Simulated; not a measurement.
Species: Te. Configuration: [Kr] 4d9 5s2 5p4 6s1 (not the ground configuration). Calculated with a radial shooting solver on a logarithmic mesh with Libxc functionals: scalar-relativistic Kohn-Sham, RPBE, spin-polarised, spherical densities, finite nucleus; open shells are filled with parallel spins first (spin-orbit coupling, left out, can overturn this in heavy ions); Fermi nuclear charge, rms radius 4.7423 fm.

Radial electron density D(r) = 4 pi r^2 rho(r):

```
   r/bohr * D(r) (the largest magnitude, 86, reaches the edge; | marks zero)
 0.005471 |                *
 0.007475 |                       *
  0.01029 |                                *
  0.01406 |                                       *
  0.01937 |                                          *
  0.02646 |                                        *
  0.03614 |                                     *
  0.04978 |                                        *
    0.068 |                                                  *
  0.09365 |                                                      *
   0.1279 |                                           *
   0.1762 |                                      *
   0.2407 |                                             *
   0.3288 |                                   *
   0.4528 |                *
   0.6186 |               *
    0.852 |              *
    1.164 |      *
    1.603 |  *
     2.19 | *
    2.992 |*
     4.12 *
    5.628 *
    7.751 *
    10.59 *
    14.58 *
```

D(r) has 4 maxima, at r = 0.0195, 0.0858, 0.249, 0.714 bohr, and minima at 0.0379, 0.164, 0.527 bohr, inside which lie 1.98, 11.18, 28.93 electrons.

Time and hardware: the calculation behind this needed 0.23 s (wall time) on one thread of Arm Neoverse V2. The host was shared, so the time is rough.
